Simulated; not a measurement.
`C=[CH][Al]([OH])[OH]` + `OB(O)O` → `C=COB(O)O` + `[OH][AlH][OH]`  (substitution at a C–Al bond)

Gas-phase electronic energies from the program, PBE0-D4/def2-TZVP geometries. CBS: MP2 limit from def2 TZ/QZ plus the TZ coupled-cluster correction, frozen cores. This one scheme is used for every species. Functionals use def2-TZVPP. One conformer a species, not always the lowest.

```tsv
level	ΔE (kJ/mol)
PBE-D4	63.7
ωB97X-V	64.3
ωB97M-V	68.8
B2PLYP	69.1
HF/def2-TZVPP	66.4
CCSD(T)/def2-TZVPP	73.7
MP2/def2-QZVPP	78.1
CCSD/CBS(def2)	75.4
```

(1) What does CCSD(T)/CBS give? (An estimate is asked.)

Largest T1 diagnostic among the species: 0.013.

## Answers

(1) The program gave: +75.3 kJ/mol. The listed levels differ from it by -11.6, -11.0, -6.5, -6.2, -8.9, -1.6, 2.8, 0.1 kJ/mol.

From PBE to PBE0 (25 % exact exchange), in def2-TZVPP and without D4, ΔE moves by +3.5 kJ/mol. In def2-TZVPP, CCSD(T) changes the Hartree–Fock value by +7.3 kJ/mol (the triples alone add −0.1 kJ/mol) and MP2 changes it by +11.0 kJ/mol.

CCSD(T)/CBS has its own doubt, a few kJ/mol and more with outer-core shells, so smaller differences from it don't rank the levels.

Wall-clock times of runs on species here (6 to 11 atoms): PBE-D4/def2-TZVPP single point (4 runs), 0.45 to 2.4 s each on 2 to 4 threads; PBE0-D4/def2-TZVP vibrational analysis (2 runs), 11 s to 2.4 min each on 4 threads. They ran on various AMD EPYC, Arm Neoverse and Intel Xeon processors. The hosts were shared, and the program was a development build.
